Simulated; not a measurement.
Reactions of CH3BFN (`C=NBF`).

Isolated molecules relaxed with PBE0-D4/def2-TZVP; ΔE leaves out vibrations. CCSD(T)/CBS is the MP2 limit (def2-TZVPP, def2-QZVPP) plus CCSD(T) − MP2 in def2-TZVPP, frozen cores. This one scheme is used for every species. Functionals use def2-TZVPP. For Br, Se outer-core shells are correlated without core-valence functions, which leaves a few kJ/mol of doubt a bond. Scalar relativity is left out up to krypton. One conformer a species, not always the lowest.

| reaction | CCSD(T)/CBS(def2) (eV) |
| --- | --- |
| `C=NBF` + `BC` → `BCBF` + `C=N` | 0.65 |
| `C=NBF` + `C#C` → `C#CBN=C` + H–F | 0.71 |
| `C=NBF` + `C[SiH3]` → `C=NBC[SiH3]` + H–F | ? |
| `C=NBF` + HBr → `FBBr` + `C=N` | 0.01 |
| `C=NBF` + `BC` → `CBBF` + `C=N` | 1.15 |
| `C=NBF` + `C[SeH]` → `C[Se]BF` + `C=N` | 0.09 |
| `C=NBF` + CH₃OH → `COBF` + `C=N` | -0.70 |
| `C=NBF` + `CCO` → `CCOBF` + `C=N` | ? |

Fill in the missing values. (Best estimate.)

The calculation gave: `C=NBF` + `C[SiH3]` → `C=NBC[SiH3]` + H–F: +1.08 eV; `C=NBF` + `CCO` → `CCOBF` + `C=N`: -0.72 eV.

Largest T1 diagnostic: 0.016, for `C#CBN=C`.

Wall times of runs on species here (2 to 13 atoms): PBE0-D4/def2-TZVPP single point (18 runs), 0.15 to 4.7 s each; PBE0-D4/def2-TZVP vibrational analysis (18 runs), 1.2 s to 3.9 min each. They ran on 2 to 4 threads of various AMD EPYC, Arm Neoverse and Intel Xeon processors (where recorded). Some hosts were shared with other jobs. The program was a development build.
